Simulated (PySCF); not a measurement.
From one molecule to another.

First species: Cu(CO)(SiH3), CH₃CuOSi (singlet state).
Structure used (PBE0-D3(BJ)/def2-SVP), in Å, numbered top down from 1:
```xyz
7
CH3CuOSi angstrom
Cu    -0.0207   -0.0043    0.8883
C     -0.0726    0.0034    2.7629
O     -0.1092    0.0018    3.8904
Si     0.0386   -0.0030   -1.4267
H      1.3831    0.3594   -2.0013
H     -0.9204    0.9721   -2.0584
H     -0.2988   -1.3295   -2.0552
```

Second species: C3H8O3Si.
Cartesian coordinates in Å at the PBE0-D3(BJ)/def2-SVP level; atoms count from 1:
```xyz
15
C3H8O3Si angstrom
C     -2.5938    1.0073   -0.2006
O     -1.5171    0.1441   -0.4322
Si    -0.7405   -0.8144    0.6702
O      0.8112   -1.0330    0.1328
C      1.6879    0.0089   -0.1802
C      2.9862   -0.5659   -0.6972
O      3.9514    0.0983   -0.9511
H     -2.5140    1.5251    0.7734
H     -2.6156    1.7721   -0.9919
H     -3.5575    0.4687   -0.2232
H     -0.7651   -0.1138    1.9937
H     -1.3138   -2.1807    0.7613
H      1.2753    0.6759   -0.9615
H      1.9208    0.6465    0.6951
H      2.9608   -1.6801   -0.8266
```

Levels: wB97X-D/def2-SVPD for dipole moment, HOMO energy, LUMO energy, HOMO–LUMO gap, static isotropic polarisability and electronic spatial extent ⟨r²⟩ about the centre of nuclear charge; TDDFT wB97X-D/def2-SVPD for lowest singlet excitation; TDA wB97X-D/def2-SVPD for lowest triplet excitation (Tamm–Dancoff); PBE0-D3(BJ)/def2-SVP for rotational constant A and rotational constant C. Geometries: PBE0-D3(BJ)/def2-SVP. Each species is one conformer at its optimised geometry, gas phase, non-relativistic unless stated. Electronic properties by PySCF.

The conformers computed, where there is a choice (atom-mapped SMILES and torsion angles):
- `[CH3:1][O:2][SiH2:3][O:4][CH2:5][CH:6]=[O:7]`: C1–O2–Si3–O4 -153°, O2–Si3–O4–C5 55°, Si3–O4–C5–C6 -177°, O4–C5–C6–O7 -174°

Values for the first species:

| Item | Value |
| --- | --- |
| Dipole moment | 4.94 D |
| HOMO energy | -8.40 eV |
| LUMO energy | -0.89 eV |
| HOMO–LUMO gap | 7.51 eV |
| Lowest singlet excitation | 3.43 eV |
| Lowest triplet excitation (Tamm–Dancoff) | 3.13 eV |
| Static isotropic polarisability | 73.8 au |
| Electronic spatial extent ⟨r²⟩ about the centre of nuclear charge | 805 bohr² |
| Rotational constant A | 88.202 GHz |
| Rotational constant C | 1.384 GHz |

Q: Estimate the same properties for the second species, and the change in each.

A: 
| property | first | second | second less first |
| --- | --- | --- | --- |
| dipole moment | 4.94 D | 3.70 D | -1.24 D |
| HOMO energy | -8.40 eV | -9.58 eV | -1.18 eV |
| LUMO energy | -0.89 eV | 0.90 eV | +1.79 eV |
| HOMO–LUMO gap | 7.51 eV | 10.48 eV | +2.97 eV |
| lowest singlet excitation | 3.43 eV | 4.31 eV | +0.88 eV |
| lowest triplet excitation (Tamm–Dancoff) | 3.13 eV | 3.76 eV | +0.63 eV |
| static isotropic polarisability | 73.8 au | 72.8 au | -1.0 au |
| electronic spatial extent ⟨r²⟩ about the centre of nuclear charge | 805 bohr² | 1417 bohr² | +612 bohr² |
| rotational constant A | 88.202 GHz | 5.773 GHz | -82.429 GHz |
| rotational constant C | 1.384 GHz | 0.783 GHz | -0.601 GHz |

On the first: The polarisability is 10.93 Å³ as a volume (1 au = 0.148185 Å³), or 1.23 au for each of the 60 electrons. The vertical singlet–triplet gap S1 − T1 is 0.30 eV (TDDFT singlet less Tamm–Dancoff triplet).

On the second: S1 lies 6.17 eV below the HOMO–LUMO gap; its leading configuration is HOMO→LUMO, weight 0.97. In wavenumbers S1 is 34700 cm⁻¹ (1 eV = 8065.54 cm⁻¹).

Wall times with 7 to 15 atoms in the input: PBE0-D3(BJ)/def2-SVP geometry optimisation (2 runs), 27 s to 1.7 min each; TDDFT wB97X-D/def2-SVPD (2 runs), 11 s to 2.7 min each. They ran on one thread of Intel Xeon 6975P-C (where recorded). Each time covers all that its run computed. Some hosts were shared with other jobs.
